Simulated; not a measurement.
Basis sets compared for fac-Cr(NCMe)3(CO)3 (C9H9CrN3O3). Total charge 0; singlet. Geometry r2SCAN-D4/def2-SVP. The program on 2 threads of AMD EPYC 7R13 on a shared host and a share (18 GiB) of an NVIDIA H100 80GB HBM3; times are rough, and most runs start from earlier orbitals.

```csv
atom,x (Å),y (Å),z (Å)
C1,-2.374,0.900,-0.618
C2,-3.781,1.216,-0.479
C3,2.477,-0.056,-1.416
C4,0.271,-2.601,0.084
C5,0.131,-3.963,0.557
C6,0.936,1.980,-1.828
C7,1.336,1.372,1.783
C8,1.709,1.918,3.073
C9,0.318,-0.330,-2.816
Cr10,0.700,0.299,-1.135
N11,-1.244,0.666,-0.778
N12,0.412,-1.524,-0.337
N13,1.077,0.961,0.725
O14,3.605,-0.278,-1.603
O15,1.091,3.044,-2.275
O16,0.084,-0.724,-3.886
H17,-4.368,0.701,-1.256
H18,-3.942,2.301,-0.587
H19,-4.160,0.905,0.507
H20,1.113,-4.375,0.838
H21,-0.297,-4.600,-0.233
H22,-0.529,-4.009,1.437
H23,1.688,3.019,3.043
H24,2.728,1.600,3.343
H25,1.018,1.578,3.860
```

Single mean-field runs in def2-TZVP are fitted with def2-universal-jkfit. The restricted singlet is unstable towards broken spin symmetry in Hartree–Fock (as tested in another run); at PBE-D4/def2-SVP, PBE-D4/def2-TZVP, PBE0-D4/def2-SVP, PBE0-D4/def2-TZVP this wasn't settled. No other spin state of charge 0 was run.

Binding counts from free atoms (C triplet, Cr septet, N quartet, O triplet, H doublet) in the same basis, without a counterpoise term.

```csv
level,functions,energy (Eh),HOMO (eV),LUMO (eV),binding per atom (eV),wall time
PBE-D4/def2-SVP,286,-1781.1367,-3.63,-0.68,5.11,5.5 s
PBE0-D4/def2-SVP,286,-1781.0860,-4.49,0.33,4.84,7 s
```

Q: Estimate the rows for PBE-D4/def2-TZVP (with forces), PBE0-D4/def2-TZVP.

A: 
| level | functions | energy (Eh) | HOMO (eV) | LUMO (eV) | binding per atom (eV) | wall time |
| --- | --- | --- | --- | --- | --- | --- |
| PBE-D4/def2-TZVP (with forces) | 564 | -1782.1199 | -3.81 | -0.90 | 5.05 | 6.5 s |
| PBE0-D4/def2-TZVP | 564 | -1782.0620 | -4.61 | 0.14 | 4.78 | 8 s |
